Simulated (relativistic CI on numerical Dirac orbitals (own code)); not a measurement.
# Calculated levels, Bh81+

Method of calculation: Dirac-Coulomb-Breit CI, KLI orbitals optimised for each configuration, model QED, unscaled Slater integrals (own radial code, finite nucleus).

Configuration list (outside the closed core [Ne]): 3s²3p⁶3d⁸, 3s²3p⁵3d⁹, 3s²3p⁴3d¹⁰, 3s3p⁶3d⁹, 3p⁶3d¹⁰, 3s3p⁵3d¹⁰, 3s²3p⁶3d⁷4s, 3s²3p⁶3d⁷4p, 3s²3p⁴3d⁹4s, 3s²3p⁶3d⁷4d, 3s²3p⁵3d⁸4s, 3s²3p⁶3d⁷4f, 3s²3p⁴3d⁹4p, 3s²3p⁶3d⁶4s², 3s²3p⁵3d⁸4p, 3s²3p⁴3d⁹4d, 3s²3p⁶3d⁶4s4p, 3s3p⁵3d⁹4s, 3s²3p⁵3d⁸4d, 3s²3p⁶3d⁶4s4d, 3s²3p⁶3d⁷5s, 3s²3p⁶3d⁶4p², 3s²3p⁵3d⁷4s², 3s²3p⁵3d⁸4f, 3s3p⁵3d⁹4p, 3s²3p⁶3d⁷5p, 3s3p⁶3d⁸4s, 3s²3p⁶3d⁶4p4d, 3s²3p⁶3d⁷5d, 3s²3p⁵3d⁷4s4p, 3s3p⁵3d⁹4d, 3s²3p⁶3d⁷5f, 3s²3p⁶3d⁷5g, 3p⁶3d⁹4s, 3s3p⁶3d⁸4p, 3s²3p⁴3d⁸4s². Levels of other configurations are missing.

```csv
No.,Configuration,Term,J,E (eV),%,Lifetime (s),jj configuration (%)
41,3s²3p⁴3d¹⁰,¹D,2,4165.97,65,5.60e-15,3p1/2 3p3/2^3 (96)
42,3d⁷(4F)4s,⁵F,4,4187.95,72,1.42e-11,3d3/2^3 3d5/2^4 4s (100)
43,3d⁷(4F)4s,³F,3,4192.10,45,5.51e-12,3d3/2^3 3d5/2^4 4s (100)
44,3d⁷(4F)4s,⁵F,5,4195.93,41,1.26e-11,3d3/2^3 3d5/2^4 4s (100)
45,3d⁷(4F)4s,³F,4,4200.42,40,4.93e-12,3d3/2^3 3d5/2^4 4s (100)
46,3d⁷(4P)4s,⁵P,2,4207.05,34,6.06e-12,3d3/2^3 3d5/2^4 4s (100)
47,3d⁷(2D)4s,³D,1,4207.14,26,8.62e-12,3d3/2^3 3d5/2^4 4s (100)
48,3d⁷(2H)4s,³H,6,4208.43,100,1.01e-11,3d3/2^3 3d5/2^4 4s (100)
49,3d⁷(4P)4s,⁵P,3,4208.93,52,1.44e-11,3d3/2^3 3d5/2^4 4s (100)
50,3d⁷(4P)4s,³P,1,4212.22,49,4.98e-12,3d3/2^3 3d5/2^4 4s (100)
51,3d⁷(2H)4s,¹H,5,4212.33,60,5.31e-12,3d3/2^3 3d5/2^4 4s (100)
52,3d⁷(2P)4s,³P,0,4214.60,100,4.24e-12,3d3/2^3 3d5/2^4 4s (100)
53,3d⁷(4P)4s,³P,2,4215.10,44,3.95e-12,3d3/2^3 3d5/2^4 4s (100)
54,3d⁷(2F)4s,³F,4,4224.61,65,7.84e-12,3d3/2^3 3d5/2^4 4s (100)
55,3d⁷(2F)4s,³F,3,4226.12,48,7.10e-12,3d3/2^3 3d5/2^4 4s (100)
56,3d⁷(2F)4s,¹F,3,4231.19,42,5.83e-12,3d3/2^3 3d5/2^4 4s (100)
57,3d⁷(2F)4s,³F,2,4232.05,57,5.56e-12,3d3/2^3 3d5/2^4 4s (100)
58,3d⁷(2D)4s,³D,1,4262.67,88,3.85e-12,3d3/2^3 3d5/2^4 4s (100)
59,3d⁷(2D)4s,³D,2,4264.18,53,2.48e-12,3d3/2^3 3d5/2^4 4s (100)
60,3d⁷(4F)4p,⁵G°,4,4372.85,34,2.26e-13,3d3/2^3 3d5/2^4 4p1/2 (100)
61,3d⁷(4F)4p,⁵F°,3,4373.12,30,4.54e-14,3d3/2^3 3d5/2^4 4p1/2 (100)
62,3d⁷(2H)4p,³I°,5,4380.65,28,2.37e-13,3d3/2^3 3d5/2^4 4p1/2 (100)
63,3d⁷(4F)4p,⁵D°,4,4383.48,24,1.87e-14,3d3/2^3 3d5/2^4 4p1/2 (100)
64,3d⁷(2D)4p,³F°,2,4390.20,31,1.29e-13,3d3/2^3 3d5/2^4 4p1/2 (100)
65,3d⁷(2D)4p,³D°,1,4390.32,38,1.07e-13,3d3/2^3 3d5/2^4 4p1/2 (100)
66,3d⁷(4P)4p,⁵P°,2,4391.89,20,2.25e-13,3d3/2^3 3d5/2^4 4p1/2 (100)
67,3d⁷(2H)4p,³I°,6,4392.24,39,1.04e-11,3d3/2^3 3d5/2^4 4p1/2 (100)
68,3d⁷(2P)4p,³P°,0,4392.63,43,9.68e-12,3d3/2^3 3d5/2^4 4p1/2 (100)
69,3d⁷(2H)4p,³G°,5,4396.74,60,1.49e-14,3d3/2^3 3d5/2^4 4p1/2 (100)
70,3d⁷(4P)4p,³D°,3,4398.24,32,2.00e-14,3d3/2^3 3d5/2^4 4p1/2 (100)
71,3d⁷(2P)4p,³D°,1,4399.13,35,1.62e-14,3d3/2^3 3d5/2^4 4p1/2 (100)
72,3d⁷(2F)4p,³G°,4,4408.05,30,8.90e-14,3d3/2^3 3d5/2^4 4p1/2 (100)
73,3d⁷(2F)4p,³F°,3,4409.57,33,5.23e-14,3d3/2^3 3d5/2^4 4p1/2 (100)
74,3d⁷(2F)4p,³G°,3,4415.79,29,2.09e-14,3d3/2^3 3d5/2^4 4p1/2 (100)
75,3d⁷(2F)4p,³F°,2,4417.12,25,1.87e-14,3d3/2^3 3d5/2^4 4p1/2 (100)
76,3d⁷(2D)4p,³F°,2,4445.25,67,2.11e-13,3d3/2^3 3d5/2^4 4p1/2 (100)
77,3d⁷(2D)4p,³D°,1,4451.47,46,1.50e-14,3d3/2^3 3d5/2^4 4p1/2 (100)
78,3s3p⁵3d¹⁰,³P°,2,4560.10,100,1.14e-14,3s 3p3/2^3 (100)
79,3d⁷(4F)4s,⁵F,3,4587.73,48,8.33e-12,3d3/2^2 3d5/2^5 4s (100)
80,3d⁷(4F)4s,⁵F,2,4588.93,55,8.35e-12,3d3/2^2 3d5/2^5 4s (100)
81,3d⁷(4F)4s,³F,2,4596.95,37,5.62e-12,3d3/2^2 3d5/2^5 4s (100)
82,3d⁷(2P)4s,³P,1,4597.09,40,9.04e-12,3d3/2^2 3d5/2^5 4s (100)
83,3d⁷(2G)4s,³G,5,4599.68,38,6.97e-12,3d3/2^2 3d5/2^5 4s (100)
84,3d⁷(2H)4s,³H,4,4600.16,46,9.41e-12,3d3/2^2 3d5/2^5 4s (100)
85,3d⁷(2G)4s,¹G,4,4604.50,38,5.65e-12,3d3/2^2 3d5/2^5 4s (100)
```

Energies count from the lowest computed level; ° marks odd parity; lifetimes are radiative, by E1, M1, E2, M2 decay to levels of this space only. Percentages are summed over parent terms; the parents shown are those of the largest component, closed shells are left out there. Filled j subshells are mostly left out of the jj labels.

The mean weight of the leading LS term, summed over parents, in these 45 levels is 47 %, and that of the leading jj configuration (from the same eigenvectors) 100 %, so jj coupling describes them better and the LS labels are nominal.

At this charge energies of transitions that change n are usually good to better than 1 %, and those within a shell (Δn = 0) to a few per cent.

LS names give the leading component of a level, which can be under half, so a name can repeat, a term be missing and a line seem to break the LS rules.

Timing: the run behind this took 12 s of wall time on one thread (processor not recorded).
